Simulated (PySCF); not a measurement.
Gas-phase reaction: 4 C2F6 + C4H8 (trans-2-butene) = 4 C2HF3 + 4 CHF3

Method: PySCF energies (xtb for GFN2) plus ideal-gas RRHO corrections (1 bar). † marks an energy on the PBE0/def2-TZVP geometry and frequencies; other levels use their own. CCSD(T) freezes the core. All species are closed-shell singlets. CCSD(T) isn't extrapolated to the basis-set limit. The harmonic model lacks anharmonicity and excited electronic states, which grow with temperature; levels with a mode under 35 cm⁻¹ are left out. Internal rotation in C2F6, C4H8 (trans-2-butene) is treated as a harmonic vibration of one conformer, which makes the entropy rough.

| level | ΔE electronic, kJ | ΔH°(298 K), kJ | ΔS°(298 K), J/K | ΔG°(1200 K), kJ |
|---|---|---|---|---|
| BLYP/def2-TZVP† | 429 | 418 | 587 | -254 |
| CCSD(T)/def2-SVP† | 702 | 691 | 587 | 20 |
| GFN2-xTB | 284 | 265 | 550 | -363 |
| HF/def2-TZVP† | 593 | 582 | 587 | -90 |
| PBE/def2-SVP | 651 | 640 | 577 | -20 |
| PBE/def2-TZVP† | 538 | 527 | 587 | -145 |
| PBE0/def2-QZVP† | 590 | 579 | 587 | -92 |
| PBE0/def2-TZVP | 604 | 594 | 587 | -78 |
| r2SCAN/def2-TZVP† | 639 | 628 | 587 | -44 |
| LDA/def2-TZVP† | 700 | 690 | 587 | 18 |
ΔH° is lowest at GFN2-xTB and highest at CCSD(T)/def2-SVP†. No reference value is set beside these.
